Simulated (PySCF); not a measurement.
# How methods differ on the excitation energy of Pa²⁺

Pa²⁺ [Rn] 5f2 6d1 (high-spin determinant) → Pa²⁺ [Rn] 5f1 6d2 (high-spin determinant), as a difference of total energies. Computed with PySCF 2.14 in cc-pVDZ-X2C, with scalar relativity by spin-free X2C-1e. Correlated levels: valence: [Xe] 4f14 5d10 frozen; valence and next inner shell: [Kr] 4d10 4f14 frozen. The calculations carry no spin-orbit coupling.

```csv
method,excitation energy (cm⁻¹)
UHF,4136.7
LDA,16975
PBE0,14362
MP2 (valence),7897.4
MP2 (valence and next inner shell),8002.5
SCS-MP2 (valence and next inner shell),7307.6
```

Question: Estimate what PBE gives.

Answer: 16760 cm⁻¹, closest to LDA among the rows shown.

Question: Estimate what SCS-MP2 (valence) gives.

Answer: 7244.3 cm⁻¹, closest to SCS-MP2 (valence and next inner shell) among the rows shown.

One determinant can mix LS terms or lose the atom's symmetry, so its energy needn't be that of a pure term.
